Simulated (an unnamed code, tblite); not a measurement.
Removing and adding an electron: `c1ccc(-c2ccc(-c3ccc(-c4ccc(-c5ccc(-c6ccc(-c7ccc(-c8ccc(-c9ccc(-c%10ccccc%10)cc9)cc8)cc7)cc6)cc5)cc4)cc3)cc2)cc1`. The state is a singlet with charge 0. Geometry: r2SCAN-D4/def2-SVP. The unnamed code, gas phase; energy differences of separate SCF runs; the oxidised species was run as a doublet alone; the reduced species was run as a doublet alone.

Cartesian coordinates in Å:
```
C -1.788 -15.508 -13.861
C -2.820 -15.243 -12.956
C -2.712 -14.181 -12.057
C -1.570 -13.357 -12.042
C -1.457 -12.231 -11.089
C -0.210 -11.846 -10.558
C -0.103 -10.785 -9.663
C -1.238 -10.061 -9.251
C -1.125 -8.940 -8.296
C -2.127 -8.695 -7.336
C -2.017 -7.643 -6.431
C -0.904 -6.779 -6.445
C -0.787 -5.666 -5.481
C 0.471 -5.216 -5.032
C 0.582 -4.172 -4.118
C -0.561 -3.531 -3.600
C -0.443 -2.437 -2.614
C -1.375 -2.298 -1.568
C -1.255 -1.280 -0.626
C -0.203 -0.347 -0.691
C -0.070 0.725 0.316
C 0.389 2.009 -0.036
C 0.517 3.016 0.918
C 0.202 2.786 2.272
C 0.350 3.848 3.289
C -0.470 3.882 4.434
C -0.319 4.870 5.403
C 0.653 5.880 5.270
C 0.818 6.922 6.304
C 1.144 8.248 5.961
C 1.297 9.228 6.938
C 1.140 8.928 8.306
C 1.308 9.965 9.345
C 0.577 9.919 10.547
C 0.740 10.892 11.530
C 1.640 11.961 11.357
C 1.814 12.993 12.402
C 2.063 14.336 12.059
C 2.227 15.309 13.046
C 2.147 14.963 14.399
C 1.900 13.632 14.755
C 1.737 12.659 13.768
C 2.369 12.010 10.153
C 2.208 11.035 9.172
C 0.817 7.600 8.647
C 0.656 6.622 7.670
C 1.465 5.855 4.120
C 1.320 4.861 3.156
C -0.254 1.500 2.622
C -0.392 0.496 1.667
C 0.723 -0.479 -1.744
C 0.608 -1.503 -2.681
C -1.819 -3.978 -4.049
C -1.929 -5.017 -4.969
C 0.095 -7.021 -7.410
C -0.011 -8.078 -8.310
C -2.485 -10.446 -9.780
C -2.591 -11.504 -10.679
C -0.540 -13.637 -12.960
C -0.646 -14.701 -13.857
H -1.872 -16.341 -14.564
H -3.713 -15.875 -12.942
H -3.514 -14.002 -11.336
H 0.687 -12.413 -10.823
H 0.876 -10.538 -9.241
H -2.989 -9.368 -7.273
H -2.794 -7.515 -5.670
H 1.379 -5.722 -5.373
H 1.574 -3.876 -3.764
H -2.196 -3.015 -1.480
H -2.001 -1.196 0.169
H 0.613 2.234 -1.083
H 0.833 4.012 0.597
H -1.266 3.141 4.553
H -0.994 4.882 6.265
H 1.239 8.524 4.906
H 1.508 10.257 6.632
H -0.161 9.128 10.700
H 0.130 10.844 12.436
H 2.100 14.625 11.005
H 2.408 16.349 12.756
H 2.275 15.725 15.172
H 1.847 13.348 15.810
H 1.572 11.617 14.059
H 3.103 12.805 10.000
H 2.823 11.083 8.269
H 0.729 7.319 9.700
H 0.441 5.593 7.972
H 2.254 6.604 4.002
H 2.004 4.848 2.302
H -0.467 1.267 3.669
H -0.716 -0.500 1.983
H 1.560 0.221 -1.816
H 1.339 -1.572 -3.491
H -2.726 -3.477 -3.697
H -2.921 -5.306 -5.327
H 0.954 -6.347 -7.481
H 0.767 -8.215 -9.067
H -3.382 -9.880 -9.511
H -3.570 -11.749 -11.101
H 0.345 -12.995 -12.988
H 0.163 -14.893 -14.567
```

The xTB rows come from tblite. Single mean-field runs in def2-TZVP are fitted with def2-universal-jkfit.

```json
{"level": "GFN1-xTB", "−HOMO (eV)": "10.94", "vertical IE (eV)": "11.92", "−LUMO (eV)": "8.41", "vertical EA (eV)": "7.41", "HOMO–LUMO gap (eV)": "2.53", "IE − EA (eV)": "4.51"}
{"level": "GFN2-xTB", "−HOMO (eV)": "9.91", "vertical IE (eV)": "10.91", "−LUMO (eV)": "7.35", "vertical EA (eV)": "6.35", "HOMO–LUMO gap (eV)": "2.55", "IE − EA (eV)": "4.56"}
{"level": "PBE-D4/def2-TZVP", "−HOMO (eV)": "5.09", "vertical IE (eV)": "6.13", "−LUMO (eV)": "2.54", "vertical EA (eV)": "1.63", "HOMO–LUMO gap (eV)": "2.56", "IE − EA (eV)": "4.50"}
{"level": "PBE0-D4/def2-TZVP", "−HOMO (eV)": "5.85", "vertical IE (eV)": "6.60", "−LUMO (eV)": "1.84", "vertical EA (eV)": "1.20", "HOMO–LUMO gap (eV)": "4.01", "IE − EA (eV)": "5.40"}
```

 Raw xTB energy differences between charge states are shifted by several eV; the methods need an empirical correction for them. Sets without diffuse functions give affinities that are too small.

Wall time of the runs with 102 atoms in the input: PBE-D4/def2-TZVP single point in the unnamed code (3 runs), 14 to 20 s each on one NVIDIA H100 GPU, with 11 threads; PBE0-D4/def2-TZVP single point in the unnamed code (3 runs), 17 to 38 s each on one NVIDIA H100 GPU, with 11 threads. They ran on 11 threads of AMD EPYC 7R13, plus one NVIDIA H100 GPU. The hosts were shared, so the times are rough. The unnamed code was a development build.
